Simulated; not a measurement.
Species: the vanadium ion V4+. Configuration: [Ar] 3d1.

All-electron calculation, non-relativistic Kohn-Sham, TPSS, spin-polarised, spherical densities, point nucleus; open shells are filled with parallel spins first; meta-GGA in the generalised Kohn-Sham scheme. Program: a radial shooting solver on a logarithmic mesh with Libxc functionals.

Energy parts (hartree):
total: -940.30777
kinetic: 939.57431
electron-nucleus: -2190.13661
Hartree: 353.85986
exchange-correlation: -43.60533

Orbitals (lengths in bohr, moments of r in powers of bohr; <r^-3> diverges for s and p1/2):
| orbital | occ. | eigenvalue (hartree) | <r> | <r^4> | <r^-3> | <r^2> |
|---|---|---|---|---|---|---|
| 1s up | 1 | -198.2230 | 0.06700 | 0.00009283 | - | 0.006023 |
| 1s down | 1 | -198.2232 | 0.06700 | 0.00009283 | - | 0.006023 |
| 2s up | 1 | -24.07467 | 0.3106 | 0.02274 | - | 0.1139 |
| 2s down | 1 | -24.05664 | 0.3104 | 0.02268 | - | 0.1138 |
| 2p up | 3 | -20.58663 | 0.2751 | 0.01778 | 301.3 | 0.09319 |
| 2p down | 3 | -20.57233 | 0.2749 | 0.01771 | 301.6 | 0.09304 |
| 3s up | 1 | -4.54334 | 0.9278 | 1.525 | - | 0.9864 |
| 3s down | 1 | -4.49495 | 0.9289 | 1.535 | - | 0.9890 |
| 3p up | 3 | -3.57246 | 0.9697 | 1.985 | 38.76 | 1.095 |
| 3p down | 3 | -3.52344 | 0.9719 | 2.010 | 38.56 | 1.100 |
| 3d up | 1 | -2.05098 | 1.074 | 3.926 | 3.740 | 1.404 |
| 3d down | 0 | -2.00235 | 1.083 | 4.080 | 3.702 | 1.429 |

The highest occupied level is 3d up at -55.810 eV. The electron density at the nucleus is 8185 e/bohr^3. Spin moment in Bohr magnetons: 1. Summed over all electrons, <r^2> = 10.76 bohr^2, which gives a Langevin (diamagnetic) susceptibility term of -8.53 x 10^-6 cm^3/mol. For comparison, the ionisation energy in NIST's Atomic Spectra Database is 65.282 eV (measured). In exact Kohn-Sham theory the highest level is minus the ionisation energy, but local and semilocal functionals leave it too shallow, through self-interaction and a potential that decays too fast; potentials with the right tail come closer. The density falls to 0.001 e/bohr^3 at r = 2.53 bohr.

The calculation behind this took 0.11 s (wall time) on one thread of Arm Neoverse V2. The host was shared with other jobs.
